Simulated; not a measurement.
Reactions of CH8SiSn (`[CH3][SnH2][SiH3]`).

Program: an electronic-structure code. Geometries: PBE0-D4/def2-TZVP. ΔE: electronic, gas phase. CCSD(T)/CBS adds triple-zeta CCSD(T) − MP2 to the extrapolated MP2 energy (def2 sets, frozen cores). This one scheme is used for every species. Functionals use def2-TZVPP. Open shells (•) are unrestricted, without spin–orbit coupling. Elements past krypton have def2 core potentials. For Sn outer-core shells are correlated without core-valence functions, which leaves a few kJ/mol of doubt a bond. One conformer a species, not always the lowest. Close contacts that the SMILES don't draw, and that count in the energies: Al···F 1.99 Å in `F[CH](F)[AlH][SiH3]`.

```json
{"reaction": "`[CH3][SnH2][SiH3]` + `CCOCF` → `CC[O][SnH2][CH3]` + `FC[SiH3]`", "r2SCAN-D4 (kJ/mol)": "5", "B2PLYP (kJ/mol)": "-2", "PBE0-D4 (kJ/mol)": "14", "PBE-D4 (kJ/mol)": "11"}
{"reaction": "`[CH3][SnH2][SiH3]` + HCl → `[SiH3][SnH2][Cl]` + CH₄", "r2SCAN-D4 (kJ/mol)": "-123", "B2PLYP (kJ/mol)": "-121", "PBE0-D4 (kJ/mol)": "-118", "PBE-D4 (kJ/mol)": "-116"}
{"reaction": "`[CH3][SnH2][SiH3]` + `N=C=O` → `[CH3][SnH2][N]=C=O` + SiH₄", "r2SCAN-D4 (kJ/mol)": "-23", "B2PLYP (kJ/mol)": "-34", "PBE0-D4 (kJ/mol)": "-17", "PBE-D4 (kJ/mol)": "-11"}
{"reaction": "`[CH3][SnH2][SiH3]` + CH₃NH₂ → `C[NH][SnH2][SiH3]` + CH₄", "r2SCAN-D4 (kJ/mol)": "-13", "B2PLYP (kJ/mol)": "-11", "PBE0-D4 (kJ/mol)": "-8", "PBE-D4 (kJ/mol)": "-12"}
{"reaction": "`[CH3][SnH2][SiH3]` + `COC=N` → `[CH3][SnH2][O]C=N` + `C[SiH3]`", "r2SCAN-D4 (kJ/mol)": "-77", "B2PLYP (kJ/mol)": "-78", "PBE0-D4 (kJ/mol)": "-65", "PBE-D4 (kJ/mol)": "-66"}
{"reaction": "`[CH3][SnH2][SiH3]` + `FCS[SiH2]Cl` → `[CH3][SnH2][SiH2]Cl` + `FCS[SiH3]`", "r2SCAN-D4 (kJ/mol)": "12", "B2PLYP (kJ/mol)": "10", "PBE0-D4 (kJ/mol)": "11", "PBE-D4 (kJ/mol)": "11"}
{"reaction": "`[CH3][SnH2][SiH3]` + `F[CH](F)[AlH][SiH3]` → `[CH3][SnH2][SiH2]F` + `F[CH2][AlH][SiH3]`", "r2SCAN-D4 (kJ/mol)": "-162", "B2PLYP (kJ/mol)": "-176", "PBE0-D4 (kJ/mol)": "-168", "PBE-D4 (kJ/mol)": "-157"}
{"reaction": "`[CH3][SnH2][SiH3]` + CH₃SH → `C[S][SnH2][CH3]` + SiH₄", "r2SCAN-D4 (kJ/mol)": "-32", "B2PLYP (kJ/mol)": "-34", "PBE0-D4 (kJ/mol)": "-27", "PBE-D4 (kJ/mol)": "-27"}
{"reaction": "`[CH3][SnH2][SiH3]` + `N=CO` → `[CH3][SnH2][O]C=N` + SiH₄", "r2SCAN-D4 (kJ/mol)": "7", "B2PLYP (kJ/mol)": "2", "PBE0-D4 (kJ/mol)": "20", "PBE-D4 (kJ/mol)": "17"}
{"reaction": "`[CH3][SnH2][SiH3]` + `F[C](F)F`• → `[CH3][SnH][SiH3]`• + `FC(F)F`", "r2SCAN-D4 (kJ/mol)": "-134", "B2PLYP (kJ/mol)": "-143", "PBE0-D4 (kJ/mol)": "-140", "PBE-D4 (kJ/mol)": "-139"}
```

Question: Give the CCSD(T)/CBS values in the same order. (Estimate.)

Answer: The calculation gave: -5, -115, -32, -11, -81, 10, -177, -36, 3, -145 kJ/mol.

Largest T1 diagnostic: 0.018, for `N=C=O`.

Wall times of runs on species here (2 to 15 atoms): PBE-D4/def2-TZVPP single point (27 runs), 0.25 to 16 s each on 2 to 4 threads, plus one NVIDIA H100 GPU for one of the runs; r2SCAN-D4/def2-TZVPP single point (27 runs), 0.6 to 20 s each on 2 to 4 threads, plus one NVIDIA H100 GPU for one of the runs; PBE0-D4/def2-TZVP relaxation (27 runs), 0.65 to 72 s each on 2 to 4 threads, plus one NVIDIA H100 GPU for 2 of the runs; CCSD(T)/def2-TZVPP single point (27 runs), 0.25 s to 9.4 min each on 2 to 4 threads, plus one NVIDIA H100 GPU for 2 of the runs. They ran on various AMD EPYC, Arm Neoverse and Intel Xeon processors (where recorded). Some hosts and some GPUs were shared with other jobs. The program was a development build.
